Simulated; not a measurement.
Relaxation of RbF (multiplicity 3; pre-relaxed with PBE0/def2-TZVP with def2 ECPs). Method: frozen-core CCSD(T)/def2-TZVP with def2 ECPs, unrestricted as run.

Input:
```yaml
crystal:
  periodic: [false, false, false]
  atoms:
    - { symbol: Rb, position_ang: [-1.182833, -0.917648, -1.586795] }
    - { symbol: F, position_ang: [1.182833, 0.917648, 1.586795] }
basis:
  gaussian: { orbitals: def2-TZVP }
correlation:
  method: ccsd_t
scf:
  omitted_lower_state_checks: [cluster_reference, increment]
magnetization:
  spin_polarized: true
  initial_magnetization: 2
relax:
  f_tol: 0.004
  max_steps: 150
  escape_saddle: false
```

Output:

```
[...]
perturbative tasks: 64680 of 92400
perturbative tasks: 69300 of 92400
perturbative tasks: 73920 of 92400
perturbative tasks: 78540 of 92400
perturbative tasks: 83160 of 92400
perturbative tasks: 87780 of 92400
perturbative correction -0.12753195 eV, -0.0046867128 hartree
the calculation of the forces begins
densities: 0.45 GiB planned
relax step   6: F+E_penalty+E_count = -3360.73845387 eV  Δ(F+E_penalty+E_count) = -2.114e-4 eV  max|allowed force component| = 4.260e-4 eV/Å  Δτ_max = 0.1152 Å  (36 SCF iters, accepted)
these checks for a lower state are left out or cut short: starts, cluster_reference, orbital_swaps, neighbouring_geometries, increment
integrals: 0.05 GiB planned
557 factors; integrals over basis functions are off by at most 8.0e-4 eV
mean field: 0.11 GiB planned
mean field -3352.83166659 eV, -123.2142911164 hartree, gradient 1.5e-6 eV, S^2 2.004049; 0 other end points of the search recorded, 0 dependent functions left out
1 core orbitals not correlated
reference -3352.83166659 eV, -123.2142911164 hartree; 9, 7 occupied and 54, 56 virtual orbitals, 557 factors
densities: 0.34 GiB planned
second order -7.26123927 eV of doubles, -0.00000000 eV of singles
coupled cluster: 0.26 GiB planned
cycle   1  -7.63389808 eV  change   -3.7e-1 eV  update   4.7e-2  0.17 s
cycle   2  -7.77410621 eV  change   -1.4e-1 eV  update   1.9e-2  0.17 s
cycle   3  -7.78481934 eV  change   -1.1e-2 eV  update   7.6e-3  0.17 s
cycle   4  -7.77927325 eV  change    5.5e-3 eV  update   2.0e-3  0.16 s
cycle   5  -7.77916427 eV  change    1.1e-4 eV  update   4.6e-4  0.17 s
cycle   6  -7.77932690 eV  change   -1.6e-4 eV  update   1.9e-4  0.17 s
cycle   7  -7.77935553 eV  change   -2.9e-5 eV  update   9.2e-5  0.17 s
cycle   8  -7.77938133 eV  change   -2.6e-5 eV  update   4.6e-5  0.16 s
cycle   9  -7.77939962 eV  change   -1.8e-5 eV  update   2.6e-5  0.17 s
cycle  10  -7.77939620 eV  change    3.4e-6 eV  update   1.7e-5  0.16 s
cycle  11  -7.77939124 eV  change    5.0e-6 eV  update   1.0e-5  0.16 s
cycle  12  -7.77939038 eV  change    8.6e-7 eV  update   4.5e-6  0.17 s
cycle  13  -7.77939074 eV  change   -3.6e-7 eV  update   2.2e-6  0.17 s
cycle  14  -7.77939192 eV  change   -1.2e-6 eV  update   1.2e-6  0.17 s
cycle  15  -7.77939250 eV  change   -5.8e-7 eV  update   6.4e-7  0.17 s
cycle  16  -7.77939247 eV  change    2.6e-8 eV  update   3.5e-7  0.16 s
cycle  17  -7.77939239 eV  change    8.5e-8 eV  update   2.2e-7  0.17 s
cycle  18  -7.77939238 eV  change    3.0e-9 eV  update   1.3e-7  0.17 s
cycle  19  -7.77939238 eV  change    9.1e-9 eV  update   5.9e-8  0.16 s
cycle  20  -7.77939238 eV  change   -8.9e-9 eV  update   2.8e-8  0.16 s
cycle  21  -7.77939237 eV  change    9.3e-9 eV  update   1.7e-8  0.16 s
cycle  22  -7.77939238 eV  change  -9.3e-10 eV  update   1.2e-8  0.17 s
cycle  23  -7.77939239 eV  change   -1.0e-8 eV  update   8.5e-9  0.16 s
cycle  24  -7.77939239 eV  change   -2.2e-9 eV  update   6.2e-9  0.16 s
cycle  25  -7.77939239 eV  change    1.6e-9 eV  update   4.9e-9  0.16 s
cycle  26  -7.77939239 eV  change   -1.6e-9 eV  update   3.8e-9  0.16 s
cycle  27  -7.77939239 eV  change    1.6e-9 eV  update   3.2e-9  0.16 s
cycle  28  -7.77939238 eV  change    1.7e-9 eV  update   2.6e-9  0.16 s
cycle  29  -7.77939238 eV  change   3.0e-10 eV  update   2.3e-9  0.16 s
cycle  30  -7.77939239 eV  change   -1.4e-9 eV  update   2.5e-9  0.15 s
cycle  31  -7.77939239 eV  change  -5.0e-10 eV  update   1.8e-9  0.16 s
perturbative tasks: 0 of 31360
perturbative tasks: 1568 of 31360
perturbative tasks: 3136 of 31360
perturbative tasks: 4704 of 31360
perturbative tasks: 6272 of 31360
perturbative tasks: 7840 of 31360
perturbative tasks: 9408 of 31360
perturbative tasks: 10976 of 31360
perturbative tasks: 12544 of 31360
perturbative tasks: 14112 of 31360
perturbative tasks: 15680 of 31360
perturbative tasks: 17248 of 31360
perturbative tasks: 18816 of 31360
perturbative tasks: 20384 of 31360
perturbative tasks: 21952 of 31360
perturbative tasks: 23520 of 31360
perturbative tasks: 25088 of 31360
perturbative tasks: 26656 of 31360
perturbative tasks: 28224 of 31360
perturbative tasks: 29792 of 31360
perturbative correction -0.12746935 eV, -0.0046844120 hartree
the calculation of the forces begins
densities: 0.50 GiB planned
the multipliers restart with 30 DIIS vectors
relax step   7: F+E_penalty+E_count = -3360.73852832 eV  Δ(F+E_penalty+E_count) = -7.445e-5 eV  max|allowed force component| = 1.784e-4 eV/Å  Δτ_max = 0.0919 Å  (36 SCF iters, accepted)
these checks for a lower state are left out or cut short: cluster_reference, increment
integrals: 0.05 GiB planned
557 factors; integrals over basis functions are off by at most 8.0e-4 eV
mean field: 0.11 GiB planned
mean field evaluation 128: about -3352.8307 eV, gradient 1.4e-2 eV
mean field evaluation 160: about -3352.7155 eV, gradient 1.6e0 eV
mean field -3352.83166659 eV, -123.2142911164 hartree, gradient 1.5e-6 eV, S^2 2.004049; 10 other end points of the search recorded, 0 dependent functions left out
1 core orbitals not correlated
reference -3352.83166659 eV, -123.2142911164 hartree; 9, 7 occupied and 54, 56 virtual orbitals, 557 factors
densities: 0.34 GiB planned
second order -7.26123927 eV of doubles, -0.00000000 eV of singles
coupled cluster: 0.26 GiB planned
cycle   1  -7.63389808 eV  change   -3.7e-1 eV  update   4.7e-2  0.25 s
cycle   2  -7.77410621 eV  change   -1.4e-1 eV  update   1.9e-2  0.25 s
cycle   3  -7.78481934 eV  change   -1.1e-2 eV  update   7.6e-3  0.25 s
cycle   4  -7.77927325 eV  change    5.5e-3 eV  update   2.0e-3  0.25 s
cycle   5  -7.77916427 eV  change    1.1e-4 eV  update   4.6e-4  0.24 s
cycle   6  -7.77932690 eV  change   -1.6e-4 eV  update   1.9e-4  0.23 s
cycle   7  -7.77935553 eV  change   -2.9e-5 eV  update   9.2e-5  0.23 s
cycle   8  -7.77938133 eV  change   -2.6e-5 eV  update   4.6e-5  0.24 s
cycle   9  -7.77939962 eV  change   -1.8e-5 eV  update   2.6e-5  0.23 s
cycle  10  -7.77939620 eV  change    3.4e-6 eV  update   1.7e-5  0.24 s
cycle  11  -7.77939124 eV  change    5.0e-6 eV  update   1.0e-5  0.24 s
cycle  12  -7.77939038 eV  change    8.6e-7 eV  update   4.5e-6  0.24 s
cycle  13  -7.77939074 eV  change   -3.6e-7 eV  update   2.2e-6  0.23 s
cycle  14  -7.77939192 eV  change   -1.2e-6 eV  update   1.2e-6  0.24 s
cycle  15  -7.77939250 eV  change   -5.8e-7 eV  update   6.4e-7  0.24 s
cycle  16  -7.77939247 eV  change    2.6e-8 eV  update   3.5e-7  0.24 s
cycle  17  -7.77939239 eV  change    8.5e-8 eV  update   2.2e-7  0.24 s
cycle  18  -7.77939238 eV  change    1.8e-9 eV  update   1.3e-7  0.24 s
cycle  19  -7.77939237 eV  change    1.3e-8 eV  update   5.9e-8  0.24 s
cycle  20  -7.77939238 eV  change   -1.1e-8 eV  update   2.8e-8  0.25 s
cycle  21  -7.77939238 eV  change    4.6e-9 eV  update   1.6e-8  0.25 s
cycle  22  -7.77939237 eV  change    3.6e-9 eV  update   1.1e-8  0.19 s
cycle  23  -7.77939238 eV  change   -1.0e-8 eV  update   8.4e-9  0.21 s
cycle  24  -7.77939239 eV  change   -2.9e-9 eV  update   6.5e-9  0.22 s
cycle  25  -7.77939239 eV  change   7.8e-10 eV  update   4.9e-9  0.22 s
cycle  26  -7.77939239 eV  change   2.9e-10 eV  update   3.9e-9  0.21 s
cycle  27  -7.77939239 eV  change  -8.8e-10 eV  update   3.1e-9  0.21 s
cycle  28  -7.77939239 eV  change  -1.8e-10 eV  update   2.7e-9  0.21 s
cycle  29  -7.77939239 eV  change   4.7e-10 eV  update   2.3e-9  0.22 s
cycle  30  -7.77939239 eV  change   5.4e-10 eV  update   1.9e-9  0.22 s
perturbative tasks: 0 of 31360
perturbative tasks: 1568 of 31360
perturbative tasks: 3136 of 31360
perturbative tasks: 4704 of 31360
perturbative tasks: 6272 of 31360
perturbative tasks: 7840 of 31360
perturbative tasks: 9408 of 31360
perturbative tasks: 10976 of 31360
perturbative tasks: 12544 of 31360
perturbative tasks: 14112 of 31360
perturbative tasks: 15680 of 31360
perturbative tasks: 17248 of 31360
perturbative tasks: 18816 of 31360
perturbative tasks: 20384 of 31360
perturbative tasks: 21952 of 31360
perturbative tasks: 23520 of 31360
perturbative tasks: 25088 of 31360
perturbative tasks: 26656 of 31360
perturbative tasks: 28224 of 31360
perturbative tasks: 29792 of 31360
perturbative correction -0.12746935 eV, -0.0046844120 hartree
the calculation of the forces begins
densities: 0.50 GiB planned
the multipliers restart with 30 DIIS vectors
Total energy: -3360.73852832 eV, -123.5048629255 hartree
Atom 0 at    -1.572648    -1.220068    -2.109740 Å, force    -0.000133    -0.000103    -0.000178 eV/Å
Atom 1 at     1.572648     1.220068     2.109740 Å, force     0.000133     0.000103     0.000178 eV/Å
Dipole moment:     0.014069     0.010914     0.018873 e Å
Checks for a lower state left out: cluster_reference, increment
```

Vibrations at the relaxed geometry, end of the output:

```
Total energy: -3360.73852579 eV, -123.5048628323 hartree
Atom 0 at    -1.572648    -1.220069    -2.109740 Å, force    -0.000134    -0.000104    -0.000180 eV/Å
Atom 1 at     1.572648     1.220069     2.109740 Å, force     0.000134     0.000104     0.000180 eV/Å
Dipole moment:     0.014073     0.010918     0.018880 e Å
Vibrations: 5.00 cm⁻¹, zero-point energy 0.000310 eV
Checks for a lower state left out: cluster_reference, increment
```

Outcome: it ends as separated Rb + F (closest contact Rb1···F2 5.8 Å); shallow minimum of a very loose contact (lowest mode 5 cm⁻¹). Frozen orbitals beyond the core potentials: 1. Spin–orbit coupling is left out, which matters for heavy atoms. Which piece holds the spin is not read from the run. Distances between the pieces and their soft modes are only loosely converged. At this level the state lies 104.1 kcal/mol above the end found at multiplicity 1. <S²> of the reference = 2.00. Bonds are judged by distance (1.2 times the sum of covalent radii, 1.32 for bridging hydrogen, 1.5 where pieces are held stiffly; atoms across a flat four-ring of two O, N, S or halogen bridges, and doubly bridged s-block atoms, are not joined). Atom labels in these lines count from 1, the log counts from 0.
